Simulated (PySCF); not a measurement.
Some computed properties have been withheld. Give your best values.

Species: AlMe2(amdiPr), C10H23AlN2.
SMILES: `CC1[N](C(C)C)[Al]([CH3])([CH3])<-[N]=1C(C)C`

| property | level | value |
| --- | --- | --- |
| point group | PBE0-D3(BJ)/def2-SVP | C1 |
| rotational constants A, B, C | PBE0-D3(BJ)/def2-SVP | ? |
| dipole moment | CAM-B3LYP/def2-SVPD | ? |
| HOMO energy | CAM-B3LYP/def2-SVPD | -7.49 eV |
| LUMO energy | CAM-B3LYP/def2-SVPD | 0.75 eV |
| lowest singlet excitation | TDDFT CAM-B3LYP/def2-SVPD | 5.51 eV (225 nm, f = 0.228) |
| lowest triplet excitation (Tamm–Dancoff) | TDA CAM-B3LYP/def2-SVPD | ? |
| static isotropic polarisability | CAM-B3LYP/def2-SVPD | 161.0 au |
| electronic spatial extent ⟨r²⟩ about the centre of nuclear charge | CAM-B3LYP/def2-SVPD | ? |
| 13C chemical shifts (computed TMS as zero) by class | GIAO B3LYP/pcSseg-1 (pcSseg-2 on Al) | ? |
| 1H chemical shifts (computed TMS as zero) by class | GIAO B3LYP/pcSseg-1 (pcSseg-2 on Al) | ? |
| isotropic shieldings of nuclei other than C and H, by class | GIAO B3LYP/pcSseg-1 (pcSseg-2 on Al) | ? |

Electronic properties: PySCF, gas phase, density fitting. Isolated species at its PBE0-D3(BJ)/def2-SVP geometry (one conformer only). NMR classes are plain means over equivalent atoms (diastereotopic ones count apart unless rotation or inversion swaps them), as if these changed places fast; in this geometry the members of some classes differ.

Problem. The 1H chemical shifts (computed TMS as zero) by class?

Solution. 3.16 (2 H), 2.00 (3 H), 1.15 (12 H), -0.72 (6 H) ppm.

Problem. The lowest triplet excitation (Tamm–Dancoff)?

Solution. 3.97 eV.

Problem. The electronic spatial extent ⟨r²⟩ about the centre of nuclear charge?

Solution. 3224 bohr².

Problem. Give the rotational constants A, B, C.

Solution. 0.832, 0.511, 0.422 GHz.

Problem. The isotropic shieldings of nuclei other than C and H, by class?

Solution. 73 (2 N), 388 (1 Al) ppm.

Problem. The dipole moment?

Solution. 3.83 D.

Problem. Give the 13C chemical shifts (computed TMS as zero) by class.

Solution. 176.0 (1 C), 48.6 (2 C), 26.0 (4 C), 15.7 (1 C), -12.5 (2 C) ppm.

The vertical singlet–triplet gap S1 − T1 is 1.54 eV (TDDFT singlet less Tamm–Dancoff triplet; S1: HOMO→LUMO+1, weight 0.89; T1: HOMO→LUMO+1, weight 0.77). The principal polarisabilities are 145.0, 156.4 and 181.5 au; their mean is the isotropic value. The dipole matches unit charges of opposite sign 0.80 Å apart (1 e·Å = 4.8032 D). With B = h/(8π²I), that is 505.379 GHz u Å² over I, the principal moments of inertia are 607.3, 989.2 and 1199.0 u Å² (most abundant isotopes).

Wall times with 36 atoms in the input: B3LYP/pcSseg-1 Al:pcSseg-2 NMR shielding, 2.1 min; TDDFT CAM-B3LYP/def2-SVPD, 6.3 min; PBE0-D3(BJ)/def2-SVP geometry optimisation, 9.6 min. They ran on 2 threads of Intel Xeon Platinum 8259CL. This isn't a like-for-like benchmark. The hosts were shared, so the times are rough.
